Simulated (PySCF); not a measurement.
Oscillator strengths, rates and cross-sections

C5H6Cl2.
Atom-mapped SMILES: `[Cl:1][CH:2]([Cl:3])[C@H:4]1[CH:5]=[CH:6][CH2:7]1` (hydrogens: H8 on C2; H9 on C4; H10 on C5; H11 on C6; H12, H13 on C7)

Method used: PySCF 2.14.0, density-fitted response routines, TDDFT PBE0/def2-SVPD, vertical, gas phase, core orbitals frozen in the response. The structure is a single GFN2-xTB conformer in the gas phase; no vibrational or solvent corrections. Torsions of this conformer, `[Cl:1][CH:2]([Cl:3])[C@H:4]1[CH:5]=[CH:6][CH2:7]1`: Cl1–C2–C4–C5 -167°.

Relations used (vacuum, state to state): A = 0.6670 f ν̃² s⁻¹ (ν̃ in cm⁻¹); τ = 1/A; f = (2/3) ΔE |μ|² in atomic units; ∫σ dE = 109.76 f Mb·eV.

These lifetimes count emission to the ground state at the vertical energy alone; relaxation of the geometry and all other decay channels are left out.

Energies and rates of the computed singlets with f of 0.002 or more:

| state | λ (nm) | A (s⁻¹) |
| --- | --- | --- |
| S1 | 188.7 | 1.11×10⁸ |
| S2 | 179.7 | 2.29×10⁷ |
| S3 | 176.7 | 2.25×10⁷ |
| S4 | 174.5 | 1.14×10⁸ |
| S5 | 169.7 | 1.74×10⁷ |

Q: Which f and |μ| stand behind these rates?

A: f = A / (0.6670 ν̃²), and |μ| follows from f:

```tsv
state	f	|μ| (D)	τ	main configurations (H = HOMO, L = LUMO)
S1	0.059	1.54	9 ns	H→L (74%), H→L+1 (15%)
S2	0.011	0.65	44 ns	H-1→L (69%), H-1→L+1 (12%), H-2→L (10%)
S3	0.011	0.63	45 ns	H-2→L (46%), H→L+1 (29%)
S4	0.052	1.39	8.8 ns	H→L+1 (32%), H-2→L+1 (15%), H→L (15%)
S5	0.0075	0.52	58 ns	H-3→L (58%)
```

Q: Suppose S1 emitted 0.3 eV lower with the same transition dipole. How would A change?

A: At fixed |μ|, A goes as the cube of the energy: (6.27/6.57)³ = 0.87, which makes τ about 10 ns.

Q: Which computed singlets stay under f = 0.002?

A: S6 (7.40 eV, f 0.0013).

Q: How much energy does a mole of photons resonant with S4 carry?

A: 7.105 eV × 96.485 = 686 kJ/mol (164 kcal/mol).

The run took 47 s on one thread, Arm Neoverse N1 (aarch64) (shared host), and the process peaked at 0.85 GiB of memory.
